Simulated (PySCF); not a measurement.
Constitutional and geometric isomers with formula C2H6BN. All species are isolated molecules in the gas phase. One relaxed conformer stands for each flexible species; it need not be the lowest. Strings in code marks are SMILES.

The vertical ionisation energy (Delta-SCF) from two functionals at the same geometries (B3LYP-D3(BJ)/def2-TZVP), both in PySCF: PBE-D3(BJ)/def2-TZVP and B3LYP-D3(BJ)/def2-TZVP. B3LYP has the VWN-RPA correlation part, as in Gaussian. Delta-SCF ions had no search for a lower state. 

```csv
species,B3LYP-D3(BJ)/def2-TZVP (eV)
`C=BNC`,8.15
`[H]/N=C(\B)C`,9.59
`BCN=C`,9.68
`C=NBC`,9.80
```

Q: What does PBE-D3(BJ)/def2-TZVP give for each?

A: 
- `C=BNC`: 8.16
- `[H]/N=C(\B)C`: 9.43
- `BCN=C`: 9.47
- `C=NBC`: 9.65
Over these rows, drawn at random from the members with no instability flagged (it was tested for open shells, ions and some series alone), PBE minus B3LYP-D3(BJ): mean -0.13 eV, from -0.22 eV to +0.01 eV.
